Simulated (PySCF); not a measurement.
Species: `Cn1ccc2ccccc21` (1-methylindole). The columns A, B, C and D hold Mulliken, IAO, Hirshfeld and ESP-fitted charges (e) of one PBE0/pcSseg-1 density (PySCF), in a shuffled order. Coordinates in Å (PBE0-D3(BJ)/def2-SVP); the density's dipole moment is (2.47, -0.52, -0.20) D.

```tsv
atom	x	y	z	A	B	C	D
C1	2.561	-0.645	-0.359	-0.050	-0.381	-0.053	-0.304
N2	1.427	0.219	-0.192	-0.015	+0.113	-0.742	-0.087
C3	1.458	1.587	-0.045	-0.019	-0.213	+0.163	-0.083
C4	0.186	2.081	0.083	-0.104	-0.446	-0.106	-0.237
C5	-0.700	0.956	0.012	-0.031	+0.127	-0.236	-0.031
C6	-2.094	0.793	0.078	-0.056	-0.204	-0.054	-0.155
C7	-2.629	-0.482	-0.030	-0.068	-0.241	-0.091	-0.173
C8	-1.801	-1.608	-0.203	-0.062	-0.109	-0.093	-0.160
C9	-0.420	-1.481	-0.272	-0.073	-0.336	-0.038	-0.193
C10	0.117	-0.194	-0.162	+0.029	+0.174	+0.366	+0.067
H11	2.527	-1.168	-1.328	+0.050	+0.141	+0.129	+0.150
H12	2.607	-1.401	0.442	+0.051	+0.140	+0.129	+0.150
H13	3.481	-0.048	-0.321	+0.059	+0.151	+0.124	+0.157
H14	2.412	2.112	-0.043	+0.057	+0.205	+0.101	+0.155
H15	-0.086	3.125	0.215	+0.050	+0.233	+0.064	+0.156
H16	-2.745	1.660	0.212	+0.048	+0.164	+0.071	+0.149
H17	-3.712	-0.620	0.019	+0.044	+0.162	+0.091	+0.147
H18	-2.253	-2.599	-0.285	+0.045	+0.142	+0.089	+0.148
H19	0.220	-2.357	-0.406	+0.044	+0.179	+0.087	+0.145
```

**Question.** Which column most likely holds the ESP-fitted charges?

**Answer.** B. Σ q r misses the density's dipole by 0.02 D (B), 0.17 D (D), 0.22 D (A), 1.89 D (C). Charges fitted to the outside potential are the only set here that is tied to the molecule's multipoles.

**Question.** And the Hirshfeld charges?

**Answer.** A. The mean sizes are 0.050 e (A), 0.149 e (C), 0.150 e (D), 0.203 e (B), and Hirshfeld charges are commonly the smallest of these schemes.

As computed, A = Hirshfeld, B = ESP-fitted, C = Mulliken, D = IAO. Hydrogens on carbon: Hirshfeld +0.04 to +0.06, ESP-fitted +0.14 to +0.23, Mulliken +0.06 to +0.13, IAO +0.15 to +0.16 e.

The IAO scheme counts the electrons in orthogonalised intrinsic atomic orbitals, a minimal basis polarised so that it spans the occupied orbitals exactly. The Hirshfeld scheme divides the density at each point in proportion to the densities of the neutral, spherically averaged free atoms.

Geometry: PBE0-D3(BJ)/def2-SVP; no solvent, vibrations or thermal averaging.

Timing: the PBE0/pcSseg-1 NMR shielding run behind this (19 atoms in its input) took 45 s of wall time on one thread (processor not recorded).
